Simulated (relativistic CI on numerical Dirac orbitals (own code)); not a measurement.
Line list: Forbidden lines, Db XLVII

These numbers are calculated, not measured: Dirac-Coulomb-Breit CI, orbitals from a KLI potential per configuration, QED by a radiative potential, unscaled Slater integrals (own radial code, finite nucleus).

Configurations in the expansion (outside the closed core [Ar] 3d10): 4s2 4p6 4d10 4f13, 4s2 4p6 4d9 4f14, 4s2 4p6 4d10 4f12 5s, 4s2 4p6 4d10 4f11 5s2, 4s2 4p6 4d10 4f12 5p, 4s2 4p5 4d10 4f14, 4s2 4p6 4d10 4f11 5s 5p, 4s2 4p6 4d10 4f12 5d, 4s2 4p6 4d9 4f13 5s, 4s2 4p6 4d10 4f11 5p2, 4s2 4p6 4d9 4f12 5s2, 4s 4p6 4d10 4f14, 4s2 4p6 4d8 4f14 5s, 4s2 4p6 4d10 4f12 5f, 4s2 4p6 4d9 4f13 5p, 4s2 4p6 4d8 4f14 5p. Levels of other configurations are missing.

```tsv
λ vac (nm)	Lower	Upper	Type	A (s⁻¹)	log gf
4.1576	4s2 4p6 4d10 4f12 5p 2I°_13/2 [28]	4s2 4p6 4d10 4f11 5s2 2L°_17/2 [115]	E2	4.07e+04	-6.72
33.167	4s2 4p6 4d10 4f12 5s 4H_13/2 [3]	4s2 4p6 4d10 4f12 5s 2I_13/2 [18]	M1	5.09e+04	-4.93
34.907	4s2 4p6 4d10 4f12 5s 2H_11/2 [4]	4s2 4p6 4d10 4f12 5s 2I_11/2 [19]	M1	4.75e+04	-4.98
34.912	4s2 4p6 4d10 4f12 5s 4P_3/2 [20]	4s2 4p6 4d10 4f12 5s 2S_1/2 [26]	M1	3.19e+05	-4.93
36.351	4s2 4p6 4d10 4f12 5s 2P_1/2 [21]	4s2 4p6 4d10 4f12 5s 2S_1/2 [26]	M1	1.62e+05	-5.19
38.357	4s2 4p6 4d10 4f11 5s2 2K°_15/2 [108]	4s2 4p6 4d10 4f11 5s2 2L°_15/2 [128]	M1	1.07e+05	-4.42
40.081	4s2 4p6 4d10 4f12 5s 2D_3/2 [8]	4s2 4p6 4d10 4f12 5s 2P_1/2 [21]	M1	8.92e+04	-5.37
40.811	4s2 4p6 4d10 4f12 5s 4F_5/2 [14]	4s2 4p6 4d10 4f12 5s 2D_3/2 [24]	M1	2.26e+05	-4.65
41.452	4s2 4p6 4d10 4f12 5s 2D_5/2 [7]	4s2 4p6 4d10 4f12 5s 4P_3/2 [20]	M1	9.18e+04	-5.02
44.058	4s2 4p6 4d10 4f12 5s 4H_11/2 [11]	4s2 4p6 4d10 4f12 5s 2H_9/2 [23]	M1	2.45e+05	-4.15
44.521	4s2 4p6 4d10 4f11 5s2 4I°_13/2 [104]	4s2 4p6 4d10 4f11 5s2 4I°_11/2 [121]	M1	3.90e+05	-3.86
44.951	4s2 4p6 4d10 4f12 5s 4F_9/2 [5]	4s2 4p6 4d10 4f12 5s 2F_7/2 [15]	M1	1.07e+05	-4.59
46.183	4s2 4p6 4d10 4f12 5s 4H_9/2 [10]	4s2 4p6 4d10 4f12 5s 4H_7/2 [22]	M1	2.27e+05	-4.24
46.271	4s2 4p6 4d10 4f12 5s 2H_11/2 [4]	4s2 4p6 4d10 4f12 5s 2G_9/2 [13]	M1	2.00e+04	-5.19
46.755	4s2 4p6 4d10 4f12 5s 4F_9/2 [5]	4s2 4p6 4d10 4f12 5s 2G_9/2 [13]	M1	8.47e+04	-4.56
47.401	4s2 4p6 4d10 4f12 5s 4H_13/2 [3]	4s2 4p6 4d10 4f12 5s 4H_11/2 [11]	M1	2.11e+05	-4.07
47.420	4s2 4p6 4d10 4f13 2F°_7/2 [1]	4s2 4p6 4d10 4f13 2F°_5/2 [2]	M1	1.43e+05	-4.54
47.787	4s2 4p6 4d10 4f12 5s 2F_7/2 [6]	4s2 4p6 4d10 4f12 5s 4F_5/2 [14]	M1	1.44e+05	-4.53
47.894	4s2 4p6 4d10 4f12 5s 4F_9/2 [5]	4s2 4p6 4d10 4f12 5s 4F_7/2 [12]	M1	4.51e+04	-4.91
48.266	4s2 4p6 4d10 4f12 5s 2D_3/2 [8]	4s2 4p6 4d10 4f12 5s 4F_3/2 [17]	M1	1.16e+05	-4.79
48.368	4s2 4p6 4d10 4f12 5s 2D_5/2 [7]	4s2 4p6 4d10 4f12 5s 4P_5/2 [16]	M1	1.14e+05	-4.62
48.635	4s2 4p6 4d10 4f12 5s 2G_9/2 [13]	4s2 4p6 4d10 4f12 5s 2H_9/2 [23]	M1	6.01e+04	-4.67
49.937	4s2 4p6 4d10 4f12 5s 4F_7/2 [12]	4s2 4p6 4d10 4f12 5s 4H_7/2 [22]	M1	3.40e+04	-4.99
49.981	4s2 4p6 4d10 4f11 5s2 4I°_15/2 [97]	4s2 4p6 4d10 4f11 5s2 4I°_13/2 [104]	M1	2.48e+05	-3.89
50.399	4s2 4p6 4d10 4f12 5s 2F_7/2 [6]	4s2 4p6 4d10 4f12 5s 4F_7/2 [12]	M1	6.66e+04	-4.69
51.348	4s2 4p6 4d10 4f12 5s 2H_11/2 [4]	4s2 4p6 4d10 4f12 5s 4H_9/2 [10]	M1	1.82e+05	-4.14
52.087	4s2 4p6 4d10 4f12 5s 4F_3/2 [17]	4s2 4p6 4d10 4f12 5s 2D_3/2 [24]	M1	8.34e+04	-4.87
53.597	4s2 4p6 4d10 4f12 5s 2F_7/2 [15]	4s2 4p6 4d10 4f12 5s 4H_7/2 [22]	M1	1.96e+04	-5.17
64.878	4s2 4p6 4d10 4f12 5s 2D_3/2 [8]	4s2 4p6 4d10 4f12 5s 4F_5/2 [14]	M1	1.92e+04	-5.14
69.154	4s2 4p6 4d10 4f12 5s 4P_1/2 [9]	4s2 4p6 4d10 4f12 5s 4P_3/2 [20]	M1	3.07e+04	-5.06
```

Terms are leading LS components. Brackets give the number of a level in order of energy, since labels repeat. The list gives strong lines, with weight on those to low levels, among the lowest 200 of 1770 levels, so that lines to higher ones, which can be the strongest, are missing. Levels whose partners in the same complex of configurations lie outside the list can be far off, and so can their lines. Rates are taken at the computed energies, electric ones in the length gauge.

At this charge energies of transitions that change n are usually good to better than 1 %, and those within a shell (Δn = 0) to a few per cent.

LS names give the leading component of a level, which can be under half, so a name can repeat, a term be missing and a line seem to break the LS rules.

Timing: the calculation behind this took 3 s (wall time) on one thread (processor not recorded).
